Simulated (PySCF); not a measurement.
Two species compared at the same levels of theory.

First species: C5H11FSi2.
SMILES: `C[SiH2]C1=CC[SiH2][C@@H]1F`

Second species: C4H8Cl2F2Si.
Z-matrix (Å and degrees, GFN2-xTB geometry), rows numbered from 1:
```
F 
C   1  1.3840
Si  2  1.9203  1  109.61
C   3  1.9272  2  107.14  1    42.39
C   4  1.5235  3  108.25  2   164.14
F   5  1.3747  4  109.26  3    41.62
C   4  1.5067  3  112.07  2    40.31
Cl  7  1.7782  4  110.55  3    53.16
Cl  7  1.7899  4  112.15  3   174.33
H   2  1.0907  1  106.40  3  -121.30
H   2  1.0919  1  106.28  3   123.38
H   3  1.4601  2  108.43  1   162.90
H   3  1.4618  2  109.21  1   -73.03
H   4  1.0943  3  108.89  2   -78.15
H   5  1.0939  4  111.14  3   -75.62
H   5  1.0939  4  112.85  3   160.32
H   7  1.0906  4  111.95  3   -66.28
```

Levels: PBE0/pcSseg-1 for HOMO energy, LUMO energy and HOMO–LUMO gap. Geometries: GFN2-xTB. Each species is one conformer at its optimised geometry, gas phase, non-relativistic unless stated. Electronic properties by PySCF.

The conformers computed, where there is a choice (atom-mapped SMILES and torsion angles):
- `[F:1][CH2:2][SiH2:3][C@H:4]([CH2:5][F:6])[CH:7]([Cl:8])[Cl:9]`: F1–C2–Si3–C4 42°, C2–Si3–C4–C5 164°, Si3–C4–C5–F6 42°, Si3–C4–C7–Cl8 53°

The conformers of `C[SiH2]C1=CC[SiH2][C@@H]1F` aren't listed.

Values for the first species:

| Item | Value |
| --- | --- |
| HOMO energy | -7.44 eV |
| LUMO energy | -0.30 eV |
| HOMO–LUMO gap | 7.14 eV |

Problem. Estimate the same properties for the second species, and the change in each.

Solution. 
| property | first | second | second less first |
| --- | --- | --- | --- |
| HOMO energy | -7.44 eV | -8.69 eV | -1.25 eV |
| LUMO energy | -0.30 eV | -0.23 eV | +0.07 eV |
| HOMO–LUMO gap | 7.14 eV | 8.46 eV | +1.32 eV |

Of two timed runs behind this (PBE0/pcSseg-1 NMR shielding; inputs of 17 to 19 atoms), the shorter took 48 s of wall time and the longer 78 s, on one thread of Arm Neoverse N1 or Arm Neoverse V1. The hosts were shared, so the times are rough.
